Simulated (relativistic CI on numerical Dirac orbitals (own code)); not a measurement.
Radial Dirac CI calculation of Fr IV.

Command:

```sh
python run_levels.py task.json out
```

Input:

```
atom Fr  Z=87  charge=3  electrons=84
nucleus A=223  rms_radius_fm=5.6951
hamiltonian dirac-coulomb  breit=on  qed=on  c_scale=2
orbitals kli  potential=per-configuration
slater_scale 1
correlation none
mixing on
grid step=0.0125 r_max=64.9
scf mixing=0.4 start=green max_iterations=150 tolerance=2e-08 node_fill=0.05
configurations
  [Xe] 4f14 5d10 6s2 6p4
  [Xe] 4f14 5d10 6s2 6p3 6d
  [Xe] 4f14 5d10 6s 6p5
  [Xe] 4f14 5d10 6s2 6p2 6d2
  [Xe] 4f14 5d10 6p6
end
```

Output:

```
SCF 1: [Xe] 4f14 5d10 6s2 6p4
 iter      energy (Ha)   residual   last orbital (Ha)
    1    -22825.061265   2.95e+00     -2.34070
    2    -22856.212369   8.50e-01     -1.67552
    3    -22859.078337   1.71e-01     -1.47030
    4    -22859.172796   8.72e-02     -1.49965
    5    -22859.180920   3.14e-03     -1.48405
    6    -22859.181306   1.79e-03     -1.48514
    7    -22859.181526   1.30e-04     -1.48544
    8    -22859.181528   1.15e-04     -1.48548
    9    -22859.181514   8.05e-06     -1.48546
   10    -22859.181515   9.55e-07     -1.48546
   11    -22859.181515   3.41e-08     -1.48546
   12    -22859.181515   5.76e-10     -1.48546
SCF 2: [Xe] 4f14 5d10 6s2 6p3 6d
 iter      energy (Ha)   residual   last orbital (Ha)
    1    -22824.750057   2.94e+00     -1.39062
    2    -22855.624401   8.47e-01     -0.97557
    3    -22858.461093   1.72e-01     -0.86367
    4    -22858.552203   9.03e-02     -0.88015
    5    -22858.561141   4.76e-03     -0.87139
    6    -22858.561179   1.91e-03     -0.87116
    7    -22858.561400   7.51e-05     -0.87140
    8    -22858.561415   1.86e-04     -0.87146
    9    -22858.561395   8.24e-06     -0.87144
   10    -22858.561395   1.06e-06     -0.87144
   11    -22858.561396   3.86e-08     -0.87144
   12    -22858.561396   1.31e-09     -0.87144
SCF 3: [Xe] 4f14 5d10 6s 6p5
 iter      energy (Ha)   residual   last orbital (Ha)
    1    -22824.653047   2.94e+00     -2.34070
    2    -22855.699471   8.46e-01     -1.66793
    3    -22858.552773   1.72e-01     -1.46092
    4    -22858.645260   8.84e-02     -1.49118
      ... 20 steps not shown
SCF 5: [Xe] 4f14 5d10 6p6
 iter      energy (Ha)   residual   last orbital (Ha)
    1    -22824.133492   2.94e+00     -2.34070
    2    -22855.095266   8.42e-01     -1.66133
    3    -22857.938343   1.73e-01     -1.45322
    4    -22858.028639   8.94e-02     -1.48402
    5    -22858.038259   4.23e-03     -1.46718
    6    -22858.038380   2.26e-03     -1.46668
    7    -22858.038594   1.70e-04     -1.46712
    8    -22858.038631   1.90e-04     -1.46725
    9    -22858.038612   5.92e-06     -1.46721
   10    -22858.038613   8.65e-07     -1.46721
   11    -22858.038613   3.53e-08     -1.46721
   12    -22858.038613   5.48e-10     -1.46721
orbital energies (Ha): 5s -7.9556  5p1/2 -6.3483  5p3/2 -6.0947  5d3/2 -3.4556  5d5/2 -3.4103  6s -1.9448  6p1/2 -1.5241  6p3/2 -1.4855
configuration averages (Ha): Dirac-Coulomb, Breit, QED
  6s2 6p4                     -22859.181515    6.953964   11.274733
  6s2 6p3 6d                  -22858.561396    6.953572   11.274570
  6s 6p5                      -22858.654511    6.954053   11.273759
  6s2 6p2 6d2                 -22857.904854    6.953156   11.274393
  6p6                         -22858.038613    6.954134   11.272764
levels: no., configuration, term, J, E (cm-1), weight
   1 6s2 6p4                3P   2                0.0  0.93
   2 6s2 6p4                3P   0             6136.5  0.85
   3 6s2 6p4                3P   1             6539.3  0.99
   4 6s2 6p4                1D   2            16899.5  0.93
   5 6s2 6p4                1S   0            28727.7  0.82
   6 6s 6p5                 3P*  2            96750.5  0.75
   7 6s 6p5                 3P*  1           101304.4  0.72
   8 6s 6p5                 3P*  0           104446.1  0.73
   9 6s2 6p3 6d             5D*  0           118868.5  0.97
  10 6s2 6p3 6d             5D*  1           118938.7  0.97
  11 6s2 6p3 6d             5D*  2           118961.3  0.96
  12 6s2 6p3 6d             5D*  3           119012.4  0.95
  13 6s2 6p3 6d             5D*  4           119412.1  0.96
  14 6s2 6p3 6d             1P*  1           123396.3  0.57
lowest total energy -22841.019991 Ha
end: converged
```

Against the reference input this run has: speed of light × 2. The reference run ends at -24254.049068 Ha with Breit and QED terms. With a changed speed of light or nuclear radius the levels are not those of the real ion, and the QED model is not rescaled.

With so few configurations and no correlation, terms lie too far apart (by 10 to 50 % or more near neutrality), their order can be wrong, and levels of other configurations are missing.
